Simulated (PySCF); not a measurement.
A homologous series of growing length: n-germane amino/cyano. Gas-phase values, no solvent. One relaxed conformer stands for each flexible species; it need not be the lowest. Strings in code marks are SMILES. All members: neutral, multiplicity 1. Level: TPSSh-D3(BJ)/def2-TZVP // PBE0-D3(BJ)/def2-SVP (PySCF), beside PBE-D3(BJ)/def2-TZVP // PBE0-D3(BJ)/def2-SVP (PySCF) at the same geometries.  Orbital energies are measured against the vacuum level.

| species | LUMO, PBE (eV) | LUMO, TPSSh-D3(BJ) (eV) |
|---|---|---|
| `N#[C][GeH2][GeH2][GeH2][GeH2][GeH2][NH2]` | -1.93 | -1.50 |
| `N#[C][GeH2][GeH2][GeH2][GeH2][NH2]` | -1.82 | withheld |
| `N#[C][GeH2][GeH2][GeH2][NH2]` | -1.64 | -1.17 |
| `N#[C][GeH2][NH2]` (C–Ge–N–H torsion 64°) | -1.57 | -1.04 |
| `N#[C][GeH2][GeH2][NH2]` (C–Ge–Ge–N torsion 171°, Ge–Ge–N–H torsion -70°) | -1.42 | -0.94 |

Fit y = a + b·x, y being the LUMO at the first level, to the 4 complete rows by least squares, with x = the PBE value in eV. Give a, b and the rms residual, and predict the withheld value.

Means of the 4 rows: x̄ = -1.64, ȳ = -1.1625 eV. Σ(x − x̄)² = 0.1374 and Σ(x − x̄)(y − ȳ) = 0.1554, so b = 1.131 and a = ȳ − b·x̄ = 0.692 eV. The rms residual is 0.026 eV. At x = -1.82 the line gives -1.37 eV. The run for `N#[C][GeH2][GeH2][GeH2][GeH2][NH2]` gave -1.36 eV, so the line is off by 0.01 eV, within twice the rms residual.

Codes: PySCF.
